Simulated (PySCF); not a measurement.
**How the electrostatic solvation energy scales with the dielectric constant**

System: CH6ClNO2Si, singlet, at a GFN2-xTB geometry. Level: M062X/6-31G (PySCF). Sums are taken with unrounded values, so a last digit can differ.

IEF-PCM at a fixed geometry gives E(solvent) - E(gas) = -12.91 kcal/mol in dimethylsulfoxide (ε = 46.826). Other solvents: 2-propanol (ε = 19.264), n-hexane (ε = 1.8819).

Task: Estimate the other solvents by scaling with f(ε) = (ε - 1)/(2ε + 1) (Onsager, for a dipole).

Result: f = 0.4842 for dimethylsulfoxide; each estimate is -12.91 × f(ε)/0.4842.
| solvent | f(ε) | estimate (kcal/mol) | IEF-PCM run (kcal/mol) |
|---|---|---|---|
| 2-propanol | 0.4621 | -12.32 | -12.26 |
| n-hexane | 0.1851 | -4.94 | -4.67 |
The scaling leaves out higher multipoles, the cavity's shape and the solute's polarisation. Cavity and dispersion terms are in neither column.
